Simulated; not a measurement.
Ce IV, 55 electrons, occupied as [Kr] 4d10 4f1 5s1.75 5p6 5f0.25 (fractional occupations, a model configuration). All-electron calculation, Dirac Kohn-Sham, PBE, spin-unpolarised, spherical densities, point nucleus; open shells fill j = l - 1/2 first. Program: a radial shooting solver on a logarithmic mesh with Libxc functionals.

Normalised radial functions P(r) = r R(r) (large component), r in bohr:

```
   r/bohr * 5s1/2 (the largest magnitude, 0.959, reaches the edge; | marks zero)
 0.002981                             | *
 0.003498                             |  *
 0.004072                             |  *
 0.004741                             |  *
 0.005564                             |  *
 0.006477                             |   *
 0.007601                             |   *
 0.008849                             |   *
   0.0103                             |   *
  0.01209                             |   *
  0.01407                             |   *
  0.01651                             |   *
  0.01923                             |  *
  0.02238                             | *
  0.02627                             |*
  0.03058                             *
  0.03588                           * |
  0.04177                          *  |
  0.04863                        *    |
  0.05707                       *     |
  0.06644                      *      |
  0.07796                      *      |
  0.09076                        *    |
   0.1057                          *  |
    0.124                             |*
   0.1444                             |    *
    0.168                             |       *
   0.1972                             |         *
   0.2296                             |        *
   0.2694                             |     *
   0.3136                             *
   0.3651                       *     |
   0.4285                 *           |
   0.4988              *              |
   0.5854                *            |
   0.6815                       *     |
   0.7933                             |   *
    0.931                             |             *
    1.084                             |                     *
    1.272                             |                          *
    1.481                             |                          *
    1.724                             |                      *
    2.023                             |                *
    2.355                             |          *
    2.763                             |     *
    3.217                             |  *
    3.745                             |*
    4.395                             *
    5.117                             *
    6.004                             *
     6.99                             *
    8.138                             *
     9.55                             *
    11.12                             *
    13.05                             *
    15.19                             *
```

5s1/2: eigenvalue -65.379 eV, 4 radial nodes at r = 0.0302, 0.120, 0.316, 0.753 bohr, <r> = 1.50 bohr, 90 % of the charge inside 2.14 bohr.

Run time: the calculation behind this needed 0.2 s on one thread (processor not recorded).
